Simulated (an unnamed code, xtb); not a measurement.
**Relative energy of two structures of CLiSi2−**

Structure a: a singlet given by its coordinates. Structure b: a singlet given by its coordinates. Both are isolated ions in the gas phase, relaxed with B3LYP-D3(BJ)/def2-SVPD.

a (Å):

```xyz
4

C     1.0253    0.1214    0.2106
Li   -0.4347   -0.9878   -0.6105
Si   -0.2207    0.8184    1.2169
Si    2.1123   -0.6965   -0.8849
```

Close contacts (Å): C1–Li2 2.01, C1–Si3 1.75, C1–Si4 1.75, Li2–Si3 2.58, Li2–Si4 2.58.

b (Å):

```xyz
4

C    -0.8864    0.9154    0.3373
Li   -2.2118    2.1951    0.0134
Si   -0.9071    0.8611   -1.5695
Si    0.3693   -0.3226   -0.0117
```

Close contacts (Å): C1–Li2 1.87, C1–Si3 1.91, C1–Si4 1.80, Li2–Si3 2.45, Si3–Si4 2.34.

Energies in hartree; the thermal terms are from B3LYP-D3(BJ)/def2-SVPD harmonic frequencies (ideal gas, rigid rotor, one conformer each, 298.15 K, 1 atm) and include the zero-point energy:

```
                                 a           b
E, CCSD(T)/def2-TZVPPD  −623.590154  −623.585850
     zero-point energy     0.006776     0.006890
          H(298 K) − E     0.012384     0.012352
          G(298 K) − E    −0.020358    −0.020624
```

Q: Work out ΔE, ΔE₀, ΔH and ΔG for a → b in kJ/mol (1 Eh = 2625.50 kJ/mol) and the equilibrium ratio [b]/[a].

A: 1. ΔE = −623.585850 − (−623.590154) = +0.004304 Eh = +11.30 kJ/mol.
2. ΔE₀ = ΔE + ΔZPE = +0.004304 + (+0.000114) Eh = +11.60 kJ/mol.
3. ΔH = ΔE + (−0.000032) Eh = +11.22 kJ/mol.
4. ΔG = ΔE + (−0.000266) Eh = +10.60 kJ/mol, so ΔS = (ΔH − ΔG)/T = +2.1 J/(mol K).
5. kT = 0.9442 mEh, so K = [b]/[a] = exp(−ΔG/kT) = exp(−4.28) ≈ 0.014.

Structure a is favoured at this temperature. An error of 4 kJ/mol in ΔG would change K by a factor of 5. MP2/def2-TZVPPD found them nearly level. GFN2-xTB, r2SCAN-D4/def2-SVPD gave ΔE the other sign. Large T1 diagnostics make the coupled-cluster value less sure. Mirror images and further conformers aren't counted.

Other levels gave ΔE = −11.1 (GFN2-xTB); +38.2 (HF/STO-3G, GFN2-xTB geometries); −10.7 (r2SCAN-D4/def2-SVPD, GFN2-xTB geometries); +28.4 (B3LYP-D3(BJ)/def2-SVPD); +23.5 (HF/def2-TZVPPD); −0.3 (MP2/def2-TZVPPD) kJ/mol. The correlated steps freeze 11 core orbitals; the last core shell of Li is correlated, in a basis made for valence electrons. Programs: unnamed code, xtb 6.7.1.

Wall-clock times with 4 atoms in the input: unnamed code (10 runs), 1.7 s to 2.2 min each. They ran on one thread of Intel Xeon at 2.5 GHz (Skylake/Cascade Lake). The times give a sense of scale. The hosts were shared, and the unnamed code was a development build.
